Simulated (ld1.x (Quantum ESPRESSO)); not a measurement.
## Transferability test, TM potential for Hf

- Element: Hf (Z = 72)
- Generator: ld1.x (Quantum ESPRESSO) 7.5
- Type: norm-conserving Troullier–Martins (Kleinman–Bylander form)
- Functional: PBEsol
- Relativity: scalar-relativistic
- Frozen core: [Kr] 4d10 4f14
- Valence charge: 12
- Reference configuration: 5s2 5p6 5d2 6s1.5 6p0.5
- Partial waves: 5p (bound): rc 1.45 bohr; 5d (bound): rc 1.90 bohr; 5s (bound): rc 1.90 bohr
- Local potential: the s channel
- Core correction: a·sin(br)/r model core inside 1.05 bohr

Occupied shells without a wave of their own: 6p, 6s. They enter only through the test configuration that unscreens the potential, and ld1.x also counts them in the model core charge.

Energies are relative to the spin-unpolarised reference configuration 5s2 5p6 5d2 6s1.5 6p0.5; without spin polarisation the order of configurations can differ from experiment.

ld1.x takes every shell without a wave as core, so the model core holds the 6p, 6s electrons as well and exchange and correlation see them twice. This cancels in the reference configuration, but the file is broken for other ones, and its errors say nothing about a proper core correction.

| valence configuration | charge | ΔE all-electron (eV) | error AE − PS (meV) |
| --- | --- | --- | --- |
| 5s2 5p6 5d2 6s2 6p0 | 0 | -1.906 | +949 |
| 5s2 5p6 5d2 6s1 6p0 | +1 | 6.103 | -1334 |
| 5s2 5p6 5d2 6s0 6p0 | +2 | 20.265 | -5097 |
| 5s2 5p6 5d2 6s1 6p1 | 0 | 1.957 | -1075 |
| 5s2 5p6 5d2 6s0 6p2 | 0 | 6.014 | -3635 |
| 5s2 5p6 5d3 6s0 6p0 | +1 | 8.100 | -3492 |
| 5s2 5p6 5d2.5 6s1.5 6p0 | 0 | -0.651 | +20 |

Levels in the configuration 5s2 5p6 5d2.5 6s1.5 6p0:

| level | all-electron (eV) | pseudo (eV) |
| --- | --- | --- |
| 5s | -66.282 | -66.436 |
| 5p | -34.889 | -34.996 |
| 5d | -2.317 | -2.360 |
| 6s | -4.922 | -6.771 |

These tests converged, but a pseudo level misses the all-electron one widely, so the file describes the atom poorly there or has found another state: 5s2 5p6 5d2 6s2 6p0: 6s by 1.7 eV; 5s2 5p6 5d2 6s1 6p0: 6s by 2.9 eV; 5s2 5p6 5d2 6s0 6p0: empty 6s by 4.7 eV; 5s2 5p6 5d2 6s1 6p1: 6s by 2.3 eV; 5s2 5p6 5d2 6s0 6p2: empty 6s by 2.0 eV; 5s2 5p6 5d3 6s0 6p0: empty 6s by 3.1 eV; 5s2 5p6 5d2.5 6s1.5 6p0: 6s by 1.8 eV.

The potential misses its own reference levels by up to 2.0 eV, so it is not fit for use.

Run time: the calculation behind this took 1.8 s on one thread (processor not recorded).
